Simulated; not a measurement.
Basis-set extrapolation for C₂H₅OSi, SMILES `C=C[SiH2][O]` radical (PBE0-D4/def2-TZVP geometry, frozen core). Multiplicity 2, UHF reference.

```
                      def2-TZVPP   def2-QZVPP
                 HF  -442.486755  -442.503043
    MP2 correlation    -0.627205    -0.674467
CCSD(T) correlation    -0.702000      not run
```

Energies in hartree. Use E(X) = E(∞) + A·exp(−7.88·√X) for Hartree–Fock and E(X) = E(∞) + B·X^(−2.97) for correlation, with X = 3 and 4, and add CCSD(T) minus MP2 of the smaller set to the MP2 limit.

Q: What is the CCSD(T) energy at the basis-set limit?

A: HF limit: -442.503043 + (-0.016288) × 0.13774 = -442.50529. MP2 limit: -0.674467 + (-0.047262) × 0.74074 = -0.70948. Higher-order term: -0.702000 − (-0.627205) = -0.07479. Total: -443.28956 hartree, 2.74 eV below CCSD(T)/def2-TZVPP.

Wall times of runs on this molecule (9 atoms): PBE0-D4/def2-TZVPP single point, 8.5 s; CCSD(T)/def2-TZVPP single point, 3.3 min. They ran on 4 threads of Arm Neoverse V1. The hosts were shared with other jobs. The program was a development build.
